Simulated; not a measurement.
`c1coc(-c2ccc(-c3ccc(-c4ccc(-c5ccc(-c6ccc(-c7ccc(-c8ccco8)o7)o6)o5)o4)o3)o2)c1` with charge -1. Charge -1, multiplicity 2. Geometry PBE-D4/def2-SVP, that of the neutral singlet.

```xyz
58

C    -1.1265    9.5826    5.2225
C    -0.2605   10.2468    6.0611
O     0.8940    9.5372    6.2155
C     0.7713    8.3983    5.4649
C     1.8805    7.4878    5.4750
C     3.1155    7.5064    6.1107
C     3.7817    6.3115    5.7244
C     2.9141    5.6321    4.8751
C     3.0255    4.3845    4.1768
C     4.0404    3.4339    4.1139
C     3.5754    2.4021    3.2559
C     2.3027    2.7812    2.8422
C     1.3353    2.1696    1.9841
C     0.0623    2.5452    1.5692
C    -0.4010    1.5121    0.7101
C     0.6150    0.5643    0.6506
C     0.7542   -0.6840   -0.0335
C     1.7804   -1.6217   -0.0823
C     1.3321   -2.6633   -0.9376
C     0.0581   -2.3022   -1.3627
C    -0.8897   -2.9380   -2.2253
C    -2.1646   -2.5965   -2.6629
C    -2.5929   -3.6509   -3.5156
C    -1.5547   -4.5752   -3.5500
C    -1.3749   -5.8289   -4.2166
C    -0.3267   -6.7412   -4.2386
C    -0.7382   -7.8043   -5.0887
C    -2.0124   -7.4790   -5.5349
C    -2.9396   -8.1447   -6.4049
C    -4.2122   -7.8296   -6.8568
C    -4.6084   -8.9096   -7.7074
C    -3.5579   -9.7988   -7.7169
O    -2.5407   -9.3455   -6.9298
O    -2.4021   -6.2772   -5.0056
O    -0.5183   -4.1420   -2.7650
O    -0.2951   -1.0972   -0.8130
O     1.6725    0.9643    1.4261
O     1.9687    3.9855    3.4020
O     1.7571    6.3504    4.7249
C    -0.4611    8.3791    4.8297
H    -2.1247    9.9178    4.9212
H    -0.3137   11.1936    6.6068
H     3.4821    8.2962    6.7737
H     4.7799    5.9789    6.0276
H     5.0042    3.4849    4.6311
H     4.0962    1.4848    2.9643
H    -0.4575    3.4629    1.8617
H    -1.3612    1.4514    0.1885
H     2.7366   -1.5475    0.4450
H     1.8630   -3.5772   -1.2217
H    -2.7113   -1.6883   -2.3904
H    -3.5444   -3.7394   -4.0493
H     0.6198   -6.6381   -3.6988
H    -0.1814   -8.7084   -5.3541
H    -4.7799   -6.9300   -6.5996
H    -5.5552   -9.0161   -8.2481
H    -3.3850  -10.7599   -8.2110
H    -0.8270    7.5893    4.1667
```

B3LYP takes the VWN-RPA correlation. Single mean-field runs in def2-SVP are fitted with def2-universal-jkfit. At PBE-D4/def2-SVP the highest occupied level of the charge -1 doublet lies above zero (up to 0.07 eV). By energy differences its removal costs 1.24 eV (vertical, to the charge 0 singlet, at PBE-D4/def2-SVP); self-interaction error and the lack of diffuse functions both raise the level.

Q: Estimate the α-spin orbital energies around the gap (eV) with PBE-D4/def2-SVP, B3LYP-D4/def2-SVP, PBE0-D4/def2-SVP.

A: 
| orbital | PBE-D4/def2-SVP | B3LYP-D4/def2-SVP | PBE0-D4/def2-SVP |
| --- | --- | --- | --- |
| HOMO−5 | -3.78 | -4.61 | -4.92 |
| HOMO−4 | -3.22 | -4.00 | -4.29 |
| HOMO−3 | -2.63 | -3.34 | -3.61 |
| HOMO−2 | -2.08 | -2.70 | -2.94 |
| HOMO−1 | -1.55 | -2.03 | -2.24 |
| HOMO | 0.07 | -0.06 | -0.17 |
| LUMO | 0.35 | 0.65 | 0.68 |
| LUMO+1 | 0.81 | 1.28 | 1.34 |
| LUMO+2 | 1.24 | 1.82 | 1.92 |
| LUMO+3 | 1.61 | 2.29 | 2.40 |
| LUMO+4 | 2.00 | 2.75 | 2.89 |
| LUMO+5 | 2.35 | 3.14 | 3.30 |
| β HOMO | -1.47 | -1.92 | -2.11 |
| β LUMO | 0.20 | 0.74 | 0.83 |

Wall times with 58 atoms in the input: PBE0-D4/def2-SVP single point, 9.5 s; PBE-D4/def2-SVP single point, 10 s; B3LYP-D4/def2-SVP single point, 12 s. They ran on one NVIDIA H100 GPU, with 2 threads of AMD EPYC 7R13. Launch command: `dft run in.yaml --threads 2 --pin off --events-out ev --progress --plain --max-ram 32768MiB --backend cuda --devices 0, --max-vram 18GiB`. The times give a sense of scale, and aren't a controlled comparison. The hosts and some GPUs were shared, and the program was a development build.
